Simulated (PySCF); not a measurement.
The bridging unit E of a benzo-fused heterole is swapped. Isolated molecules, 0 K electronic values unless said otherwise. Strings in code marks are SMILES.

The S1–T1 gap (TDA) from two functionals at the same geometries (PBE0-D3(BJ)/def2-SVP), both in PySCF: PBE-D3(BJ)/def2-TZVP and PBE0-D3(BJ)/def2-TZVP. Excitations are Tamm–Dancoff values on a coarser integration grid. The basis has no diffuse functions, so Rydberg states are missing or too high.

```
species                                  PBE-D3(BJ)/def2-TZVP (eV)  PBE0-D3(BJ)/def2-TZVP (eV)
---------------------------------------  -------------------------  --------------------------
E = O (`c1ccc2occc2c1`)                                       1.28                        1.59
E = N(C) (`c1cc2c(n(C)cc2)cc1`)                               1.06                        1.43
E = C (`C1=Cc2ccccc2C1`)                                      1.22                        1.64
E = [SnH2] (`c1c2C=[CH][SnH2][c]2ccc1`)                       1.23                        1.55
```

Over these rows, drawn at random from the members with no instability flagged (it was tested for open shells, ions and some series alone), PBE minus PBE0-D3(BJ): mean -0.36 eV, from -0.42 eV to -0.31 eV.
